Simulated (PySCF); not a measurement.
Compound: C₆H₆ClO₂ (doublet state).
Cartesian coordinates in Å at the GFN2-xTB level; atoms count from 1:
```xyz
15
C6H6ClO2 angstrom
O     -2.3422    1.0107    0.3143
C     -1.0602    0.5936    0.1196
C     -0.7720   -0.7427    0.2814
O     -1.7647   -1.6057    0.6302
C      0.6052   -1.2898    0.0876
C      1.6131   -0.2570   -0.2932
C      1.2593    1.0404   -0.4342
Cl     2.4597    2.2102   -0.8754
C     -0.0520    1.5003   -0.2378
H     -2.3927    1.9626    0.1675
H     -1.4166   -2.5023    0.7013
H      0.5810   -2.0781   -0.6842
H      0.9330   -1.7948    1.0124
H      2.6270   -0.5850   -0.4488
H     -0.2824    2.5455   -0.3625
```

The hyperfine couplings belong to this conformer and change with its torsions.

Identity: `OC1=C(O)C[CH]C(Cl)=C1` [radical].

Method: PySCF, UKS B3LYP, pcH-1 on C Cl H O, non-relativistic, mean-field spin-orbit, GIAO. One conformer (not necessarily the lowest) at the GFN2-xTB geometry, without solvent, vibrations or thermal averaging. A GFN2-xTB geometry isn't a minimum of the functional, and hyperfine couplings can be far from their values at a DFT geometry. The SCF solution wasn't tested for stability. ⟨S²⟩ is 0.781 where a pure state has 0.75.

The largest Mulliken spin populations are on C9 (+0.49), C3 (+0.41), C6 (+0.36) and C7 (-0.17). Three atoms exceed +0.15. The positive populations add up to 1.45 and the negative ones to -0.45, together 2S = 1.

Task: McConnell's relation a(H) = Q·ρ ties the coupling of a proton on a planar π carbon to the spin population of that carbon. What Q do the computed values give?

Result: 
| H | C | ρ(C) | a(H) (G) | a/ρ (G) |
| --- | --- | --- | --- | --- |
| H14 | C6 | +0.360 | -8.51 | -23.6 |
| H15 | C9 | +0.488 | -11.44 | -23.4 |

A least-squares line through the origin gives Q = -23.5 G with Mulliken populations.

Couplings in gauss use g_iso = 2.0027.

The SMILES draws the unpaired electron on C6; the largest computed Mulliken spin population is on C9 (0.49 against 0.36).

The PySCF run behind this (15 atoms in its input) took 2.2 min of wall time on one thread of Arm Neoverse V1, with a peak memory of 0.97 GiB. The host was shared with other jobs, which can slow a run.
